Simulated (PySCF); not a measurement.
Polarisability of `C=C(C(=O)[O-])[C@@H](F)C#N`

Species: C₅H₃FNO₂ (charge -1).
Numbering: `[CH2:1]=[C:2]([C:3](=[O:4])[O-:5])[C@@H:6]([F:7])[C:8]#[N:9]` (hydrogens: H10, H11 on C1; H12 on C6)

Cartesian coordinates in Å at the GFN2-xTB, normal-mode sample at 1000 K level; atoms count from 1:
```
atom  x, y, z in Å
C1    -0.6507    1.6018    0.7031
C2    -0.3628    0.4081    0.1260
C3    -1.3049   -0.8157    0.1460
O4    -0.4461   -1.8572    0.0949
O5    -2.5447   -0.7698    0.2850
C6     0.8353    0.1735   -0.6719
F7     2.0180    0.6538   -0.4242
C8     1.1835   -1.3287   -0.4027
N9     1.9818   -2.0569   -0.0015
H10    0.2380    2.2822    1.0344
H11   -1.6590    1.7359    1.1006
H12    0.5506    0.2197   -1.7484
```

Level: CAM-B3LYP/def2-SVPD (PySCF), static field, nuclei fixed, core orbitals frozen in the response. The polarisability tensor in these axes (au):

```
x   93.93 -9.54 -5.46
y   -9.54 92.89  6.07
z   -5.46  6.07 59.22
```

Q: What are the eigenvalues, a third of the trace, and Δα (Δα² = ½Σ(αi − αj)² over the three pairs)?

A: Principal values 57.74, 83.88 and 104.43 au; mean 82.02 au = 12.15 Å³ = 13.52 × 10⁻⁴⁰ C²·m²/J; Δα = 40.53 au (49 % of the mean).

Q: Traceless (Buckingham) quadrupole moment about the centre of nuclear charge: eigenvalues?

A: -24.81, 0.27, 24.54 D·Å. The values depend on the origin, since the species is charged. The electronic extent ⟨r²⟩ about the same centre is 1067 bohr², a root-mean-square distance of 2.13 Å for the 66 electrons.

Q: Along which axes do the principal values lie, and how far do the nuclei extend along each?

A: Largest value along (0.71, -0.68, -0.18), where the nuclei span 5.37 Å; middle along (0.69, 0.72, 0.02), 4.18 Å; least along (0.11, -0.14, 0.98), 2.42 Å. The response follows the extents in order.

Q: What depolarisation ratio follows for Rayleigh scattering of linearly polarised light, taking the static tensor?

A: ρ = 3Δα²/(45ᾱ² + 4Δα²) = 4926.9/(302699 + 6569.1) = 0.0159.

Q: Form Σ f/ω² (atomic units) for the 5 lowest TDDFT singlets, given as eV and f, and set it beside the mean polarisability, which is this sum over all singlets: 3.69, 0.0020; 4.71, 0.0019; 5.12, 0.0207; 5.31, 0.0097; 5.57, 0.0689.

A: They add up to 2.66 au, 3.2 % of the 82.02 au; the largest single term is 1.64 au, from the state at 5.57 eV. Terms in order: 0.11, 0.06, 0.58, 0.26, 1.64 au. Higher excitations give the rest. The strengths listed sum to 0.103.

This is a thermally displaced structure (GFN2-xTB, normal-mode sample at 1000 K), isolated molecule.

The TDDFT CAM-B3LYP/def2-SVPD run behind this (12 atoms in its input) took 35 s of wall time on one thread (processor not recorded).
